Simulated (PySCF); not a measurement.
Atom-mapped SMILES (the numbers label the heavy atoms): `[Cl:1][CH2:2][SiH2:3][GeH3:4]`. Hydrogens are named by the atom that carries them.

Geometry: PBE0-D3(BJ)/def2-SVP; GIAO shifts from PySCF, gas phase, non-relativistic, averaged over equivalent atoms.

At PBE0/def2-TZVP (195 basis functions, 38 s wall time on 1 thread of an Arm Neoverse N1, shared host):
```
 atoms  δ (ppm)
   Cl1     43.2
    C2     30.0
   Si3    -57.2
   Ge4   -332.2
H(Si3)     4.55
H(Ge4)     3.80
 H(C2)     3.05
```

δ = σ(ref) − σ, references computed at the same level: 35Cl (σ = 932.72 ppm) against HCl; TMS for 13C (σ = 186.65 ppm) and 29Si (σ = 331.56 ppm) and 1H (σ = 31.48 ppm); GeMe4 for 73Ge (σ = 1373.59 ppm).

Problem. Predict the values at KT3/pcSseg-2 on the same geometry.

Solution. 
```json
{"atoms": "Cl1", "δ at KT3/pcSseg-2": "63.2", "change": "+20.0"}
{"atoms": "C2", "δ at KT3/pcSseg-2": "33.1", "change": "+3.1"}
{"atoms": "Si3", "δ at KT3/pcSseg-2": "-54.4", "change": "+2.8"}
{"atoms": "Ge4", "δ at KT3/pcSseg-2": "-337.2", "change": "-5.0"}
{"atoms": "H(Si3)", "δ at KT3/pcSseg-2": "4.25", "change": "-0.30"}
{"atoms": "H(Ge4)", "δ at KT3/pcSseg-2": "3.51", "change": "-0.29"}
{"atoms": "H(C2)", "δ at KT3/pcSseg-2": "3.29", "change": "+0.24"}
```

Shifts are taken against calculated references (same method and geometry level): HCl for 35Cl (937.43 ppm); 13C (181.31 ppm), 29Si (358.24 ppm), 1H (31.35 ppm) against TMS; 73Ge (1335.29 ppm) against GeMe4.

The largest change is at Cl1 (chlorine bonded to C). Cost: 283 basis functions, 44 s wall time on 1 thread of an Arm Neoverse V1, shared host.

Relativistic effects, spin–orbit coupling among them, are left out; they matter for Ge and for the light atoms bonded to it. Carbons that carry Cl, above all several Cl atoms, come out too deshielded, partly because spin–orbit coupling is missing.
